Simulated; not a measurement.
Potential energy curve for OH (cation, charge +1), singlet (an excited spin state: the ground state is a triplet).

- RKS-CAM-B3LYP = unnamed code with restricted CAM-B3LYP/cc-pVTZ
- RCCSD = CCSD on RHF/cc-pVTZ, frozen core
- RCCSD(T) = CCSD(T) on RHF/cc-pVTZ, frozen core
- FCI = full CI/cc-pVTZ, frozen core

Energies relative to the lowest point of each curve between 0.85 and 1.31 Å, where full CI is lowest, in kJ/mol:

| R / Å | RKS-CAM-B3LYP | RCCSD | RCCSD(T) |
|---|---|---|---|
| 0.70 | 439.9 | 426.0 | 427.3 |
| 0.76 | 249.2 | 237.2 | 238.3 |
| 0.85 | 88.9 | 80.5 | 81.4 |
| 0.89 | 49.7 | 42.9 | 43.7 |
| 0.96 | 11.5 | 7.8 | 8.2 |
| 1.00 | 2.4 | 0.3 | 0.6 |
| 1.09 | 3.5 | 5.1 | 4.9 |
| 1.16 | 17.7 | 22.1 | 21.4 |
| 1.41 | 103.9 | 117.3 | 115.1 |
| 1.54 | 152.0 | 169.8 | 166.8 |
| 1.70 | 206.3 | 229.3 | 225.5 |
| 2.44 | 364.5 | 405.8 | 403.8 |

Question: Predict the corresponding FCI column.

Answer: 0.70: 428.4; 0.76: 239.2; 0.85: 81.9; 0.89: 44.1; 0.96: 8.5; 1.00: 0.7; 1.09: 4.8; 1.16: 21.2; 1.41: 114.3; 1.54: 165.8; 1.70: 224.3; 2.44: 403.7 (kJ/mol).

FCI follows the ¹Δ state, with about one electron in each of the two π orbitals. The restricted levels start from one closed-shell determinant with both π electrons in the same orbital, which mixes ¹Δ and ¹Σ⁺. So although the RCCSD and FCI curves have nearly the same shape, RCCSD lies well above FCI in total energy (−75.065 against −75.087 hartree at the minimum, 1.05 Å). Also computed but left out beside FCI, since their determinant holds another spin at the minimum (<S²> over 0.7 above the pure value): UHF, UMP2, UCCSD, UCCSD(T), UKS-CAM-B3LYP, UKS-PBE, UKS-B3LYP/6-31G*, UKS-BP86/6-31G*, UKS-B3LYP/LANL2DZ, UKS-B3LYP/6-311+G**.
